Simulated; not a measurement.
The thorium ion Th85+, 5 electrons, occupied as [He] 2s2 2p1 (the NIST ground configuration). Calculated with a radial shooting solver on a logarithmic mesh with Libxc functionals: Dirac Kohn-Sham, LB94 model potential, spin-unpolarised, spherical densities, finite nucleus; open shells fill j = l - 1/2 first; Fermi nuclear charge, rms radius 5.7848 fm.

Unscreened Slater integrals over Kohn-Sham orbitals (hartree). Large and small components are both included. Empty in this configuration: 2p3/2.

| integral | value |
|---|---|
| F0(2p1/2,2p1/2) | 20.161 |
| F0(2p1/2,2s1/2) | 17.589 |
| G1(2p1/2,2s1/2) | 8.6126 |
| F0(2p1/2,1s1/2) | 28.246 |
| G1(2p1/2,1s1/2) | 4.6168 |
| F0(2p1/2,2p3/2) | 18.065 |
| G2(2p1/2,2p3/2) | 7.4951 |
| F0(2s1/2,2s1/2) | 16.088 |
| F0(2s1/2,1s1/2) | 23.609 |
| G0(2s1/2,1s1/2) | 3.1493 |
| F0(2s1/2,2p3/2) | 16.190 |
| G1(2s1/2,2p3/2) | 9.1071 |
| F0(1s1/2,1s1/2) | 68.257 |
| F0(1s1/2,2p3/2) | 22.580 |
| G1(1s1/2,2p3/2) | 3.7888 |
| F0(2p3/2,2p3/2) | 16.608 |
| F2(2p3/2,2p3/2) | 7.9201 |

The calculation behind this took 0.03 s (wall time) on one thread (processor not recorded).
